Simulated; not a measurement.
Reactions of C5H12S (`CSC(C)(C)C`).

Computed with an electronic-structure code on PBE0-D4/def2-TZVP structures; ΔE is electronic, products minus reactants. CCSD(T)/CBS is the MP2 limit (def2-TZVPP, def2-QZVPP) plus CCSD(T) − MP2 in def2-TZVPP, frozen cores. This one scheme is used for every species. DFT in def2-TZVPP. def2 core potentials past Kr. For Sn outer-core shells are correlated without core-valence functions, which leaves a few kJ/mol of doubt a bond. Each species was taken in one conformer, which may not be the lowest.

```
                                                       reaction  CCSD(T)/CBS(def2) (kJ/mol)
               `CSC(C)(C)C` + `BNCC` → `BN(CC)C(C)(C)C` + CH₃SH                          32
                `CSC(C)(C)C` + `C=COCO` → `C=COCOC` + `CSC(C)C`                           ?
           `CSC(C)(C)C` + `O[Si]Cl` → `CC(C)(C)O[Si]Cl` + CH₃SH                          29
        `CSC(C)(C)C` + `C1=CCC=C1` → `CC1=CCC=C1` + `CC(C)(C)S`                           ?
       `CSC(C)(C)C` + `[F][Sn][SH]` → `C[S][Sn][F]` + `CSC(C)C`                          24
`CSC(C)(C)C` + `CO[Si](N)(F)F` → `CN[Si](F)(F)OC` + `CC(C)(C)S`                          35
```

Task: Fill in the missing values. (An estimate is asked.)

Result: The calculation gave: `CSC(C)(C)C` + `C=COCO` → `C=COCOC` + `CSC(C)C`: +50.5 kJ/mol; `CSC(C)(C)C` + `C1=CCC=C1` → `CC1=CCC=C1` + `CC(C)(C)S`: -19.6 kJ/mol.

Largest T1 diagnostic: 0.016, for `[F][Sn][SH]`.

Wall times of runs on species here: PBE0-D4/def2-TZVP vibrational analysis (11 runs), 7.5 s to 5.1 min each. They ran on 2 to 4 threads of various AMD EPYC, Arm Neoverse and Intel Xeon processors (where recorded), plus one NVIDIA H100 GPU for 2 of the runs. Some shared hosts and GPUs; development build.
